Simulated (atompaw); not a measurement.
How hard is this mercury (Hg) PAW (atompaw) potential?

Hg, PAW, made with atompaw 4.2.0.5 (LDA (PW92), scalar-relativistic). Core [Kr] 4d10 4f14, reference 5s2 5p6 5d10 6s1 6p0 (charge +1). Waves: 5s (bound): rc 1.10 bohr; 6s (bound): rc 1.30 bohr; 5p (bound): rc 1.15 bohr; 6p (bound, empty): rc 2.20 bohr; 5d (bound): rc 2.20 bohr; 5d channel at -0.55 Ry: rc 2.20 bohr. Local part: troulliermartins scheme with l = 3 at 0 Ry, radius 1.45 bohr. Core correction: smooth core density matched at 1.85 bohr. Augmentation charge: besselshape compensation charge, radius 1.65 bohr; PAW radius 2.20 bohr; waves and projectors: custom polynom gramschmidtortho.

The pseudo-atom Hamiltonian at the reference potential is diagonalised in spherical Bessel functions j_l(qr) that vanish at 20 bohr, with q² up to the cutoff. All-electron valence levels (Ry): 5s -9.3854, 6s -1.1102, 5p -5.5800, 6p -0.5639, 5d -1.4040.

Problem. How do the lowest levels (Ry) of each channel move with the cutoff, and are there ghosts?

Solution.

```tsv
cutoff (Ry)	s #1	s #2	p #1	p #2	d #1	f #1	Σ f·Δε (mRy)
8	-8.6916	-0.9349	-0.5798	-0.1540	-0.8460	-0.0492	37143.8
12	-9.1972	-1.0438	-1.6601	-0.5562	-1.3040	-0.0493	24962.5
18	-9.3383	-1.0990	-5.0140	-0.5636	-1.4011	-0.0493	3531.1
25	-9.3428	-1.1088	-5.5298	-0.5638	-1.4020	-0.0493	408.2
35	-9.3597	-1.1100	-5.5753	-0.5639	-1.4038	-0.0493	82.0
45	-9.3776	-1.1101	-5.5759	-0.5639	-1.4039	-0.0493	41.4
55	-9.3838	-1.1102	-5.5778	-0.5639	-1.4040	-0.0493	16.7
70	-9.3843	-1.1102	-5.5797	-0.5639	-1.4040	-0.0493	4.6
90	-9.3850	-1.1102	-5.5799	-0.5639	-1.4040	-0.0493	2.1
110	-9.3853	-1.1102	-5.5800	-0.5639	-1.4040	-0.0493	0.7
140	-9.3854	-1.1102	-5.5800	-0.5639	-1.4040	-0.0493	0.3
400	-9.3854	-1.1102	-5.5800	-0.5639	-1.4040	-0.0493	0.0
```

Result: no extra level below or beside the all-electron valence levels (s, p, d, f tested); 10 mRy is reached at 70 Ry and 1 mRy at 110 Ry.

Run time: the atompaw run behind this took 14 s of wall time on one thread (processor not recorded).
